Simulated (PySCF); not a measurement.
C4H5FSi.
SMILES: `C#C[SiH2]/C=C\F`

Torsions of this conformer, `[CH:1]#[C:2][SiH2:3]/[CH:4]=[CH:5]\[F:6]`: C2–Si3–C4–C5 179°.

The closed-shell ground state was solved at several levels (PySCF, density fitting, gas phase, non-relativistic). Geometry: PBE0-D3(BJ)/def2-SVP, one conformer, isolated molecule.

```csv
level,basis functions,HOMO (eV),LUMO (eV),gap (eV),dipole (D)
wB97X-D/pcSseg-2,293,-9.70,1.00,10.70,1.72
CAM-B3LYP/pcSseg-2,293,-9.20,0.32,9.52,1.75
PBE0/STO-3G,39,-4.83,3.46,8.29,0.70
BLYP/pcSseg-2,293,-6.52,-1.58,4.94,1.62
LDA/pcSseg-2,293,-6.82,-1.93,4.89,1.60
PBE0/IGLO-III,269,-7.83,-0.79,7.04,1.70
B3LYP/pcSseg-2,293,-7.64,-1.00,6.64,1.71
PBE0/def2-TZVP,222,-7.82,-0.74,7.08,1.70
B97-D/pcSseg-2,293,-6.61,-1.60,5.01,1.62
B3LYP/def2-TZVP,222,-7.60,-0.95,6.65,1.70
B97-2/pcSseg-2,293,-7.60,-0.82,6.78,1.70
```

Problem. Estimate the row for mPW1PW91/pcSseg-2, a basis of 293 functions; the other rows only guide the guess.

Solution. HOMO -7.88 eV, LUMO -0.79 eV, gap 7.09 eV, dipole 1.71 D.

Problem. Over all these levels, which gives the widest orbital gap and which the narrowest?

Solution. wB97X-D/pcSseg-2 (range-separated hybrid) has the widest, 10.70 eV, and LDA/pcSseg-2 (LDA) the narrowest, 4.89 eV. The two share the basis. From the narrowest to the widest the HOMO moves by -2.88 eV and the LUMO by +2.93 eV.

Problem. How much does the basis alone move the frontier levels among the 3 PBE0 rows?

Solution. The HOMO by 3.00 eV and the LUMO by 4.25 eV. By rising basis size (HOMO, LUMO in eV): STO-3G -4.83, 3.46; def2-TZVP -7.82, -0.74; IGLO-III -7.83, -0.79.

Problem. In the pcSseg-2 basis, how does the gap go with the fixed share of exact exchange?

Solution. LDA (0 %) 4.89 eV; BLYP (0 %) 4.94 eV; B97-D (0 %) 5.01 eV; B3LYP (20 %) 6.64 eV; B97-2 (21 %) 6.78 eV; mPW1PW91 (25 %) 7.09 eV. Each rise in the share widens the gap here.

Problem. How far do the dipole and the HOMO energy spread over the levels?

Solution. The dipole runs from 0.70 to 1.75 D (mean 1.60 D) and the HOMO from -9.70 to -4.83 eV.

Run times: 12 timed runs behind this (inputs of 11 atoms) took 3.1 to 71 s of wall time each (median 42 s), on one thread of Arm Neoverse V1. For example: PBE0/STO-3G NMR shielding, 3.1 s; PBE0/IGLO-III NMR shielding, 33 s; mPW1PW91/pcSseg-2 NMR shielding, 39 s; LDA/pcSseg-2 NMR shielding, 47 s; CAM-B3LYP/pcSseg-2 NMR shielding, 55 s; BLYP/pcSseg-2 NMR shielding, 71 s. This isn't a like-for-like benchmark. The hosts were shared with other jobs.
